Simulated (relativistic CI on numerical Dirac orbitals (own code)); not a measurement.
Radial Dirac CI calculation of Sg55+.

Command:

```sh
python run_levels.py task.json out
```

Input:

```
atom Sg  Z=106  charge=55  electrons=51
nucleus A=269  rms_radius_fm=5.9666
hamiltonian dirac-coulomb  breit=on  qed=on  c_scale=1
orbitals kli  potential=per-configuration
slater_scale 1
correlation none
mixing on
grid step=0.008 r_max=10.8
scf mixing=0.4 start=green max_iterations=20 tolerance=2e-08 node_fill=0.05
configurations
  [Kr] 4d10 4f5
  [Kr] 4d10 4f4 5s
  [Kr] 4d10 4f3 5s2
end
```

Output:

```
SCF 1: [Kr] 4d10 4f5
 iter      energy (Ha)   residual   last orbital (Ha)
    1    -38076.673115   9.58e+00   -208.41313
    2    -38443.827166   5.30e+00   -163.73345
    3    -38595.183008   3.16e-01   -118.83749
    4    -38596.011151   2.11e-01   -120.48519
    5    -38596.215172   7.45e-03   -118.85570
    6    -38596.214977   3.73e-04   -118.80464
    7    -38596.215004   1.37e-04   -118.80087
    8    -38596.215013   2.87e-06   -118.80197
    9    -38596.215013   1.96e-06   -118.80196
   10    -38596.215012   1.22e-09   -118.80194
SCF 2: [Kr] 4d10 4f4 5s
 iter      energy (Ha)   residual   last orbital (Ha)
    1    -38071.986484   9.54e+00   -144.62379
    2    -38426.894197   5.29e+00   -122.22264
    3    -38574.207316   3.05e-01    -98.89017
    4    -38574.895200   2.05e-01    -99.05264
    5    -38575.086411   6.35e-03    -98.14438
    6    -38575.086264   5.48e-04    -98.12825
    7    -38575.086300   1.31e-04    -98.12647
    8    -38575.086307   2.14e-06    -98.12684
    9    -38575.086307   1.50e-06    -98.12684
   10    -38575.086307   1.34e-08    -98.12683
SCF 3: [Kr] 4d10 4f3 5s2
 iter      energy (Ha)   residual   last orbital (Ha)
    1    -38066.123634   9.44e+00   -144.62379
    2    -38409.087480   5.24e+00   -122.40997
    3    -38552.540079   2.86e-01    -99.19875
    4    -38553.110475   1.91e-01    -99.34158
    5    -38553.280313   5.27e-03    -98.48071
    6    -38553.280286   5.47e-04    -98.46709
    7    -38553.280307   1.09e-04    -98.46580
    8    -38553.280311   1.38e-06    -98.46612
    9    -38553.280311   9.77e-07    -98.46612
   10    -38553.280311   9.64e-09    -98.46612
orbital energies (Ha): 3d5/2 -291.6751  4s -179.4506  4p1/2 -171.8587  4p3/2 -149.9105  4d3/2 -138.2955  4d5/2 -134.3159  4f5/2 -120.0558  4f7/2 -118.8019
configuration averages (Ha): Dirac-Coulomb, Breit, QED
  4f5                         -38596.215012   62.653011   46.013589
  4f4 5s                      -38575.086307   62.725299   46.105641
  4f3 5s2                     -38553.280311   62.800700   46.198624
levels: no., configuration, term, J, E (cm-1), weight
   1 4f5                    4G*  5/2              0.0  0.34
   2 4f5                    4G*  7/2         212872.6  0.39
   3 4f5                    6H*  5/2         227245.0  0.31
   4 4f5                    4F*  3/2         235531.9  0.39
   5 4f5                    4D*  1/2         255464.1  0.36
   6 4f5                    2L*  15/2        259141.5  0.30
   7 4f5                    2H*  9/2         271057.8  0.23
   8 4f5                    2I*  11/2        284430.0  0.20
   9 4f5                    2K*  13/2        290786.9  0.23
  10 4f5                    2G*  7/2         310041.9  0.20
  11 4f5                    2H*  9/2         336428.6  0.17
  12 4f5                    2D*  5/2         356332.4  0.19
  13 4f5                    2H*  11/2        368213.2  0.24
  14 4f5                    4P*  3/2         379920.0  0.26
lowest total energy -38491.337863 Ha
end: converged
```

Against the reference input this run has: end of the grid at 10.8 bohr, grid step 0.008, iteration limit 20. The reference run ends at -38491.337668 Ha with Breit and QED terms.
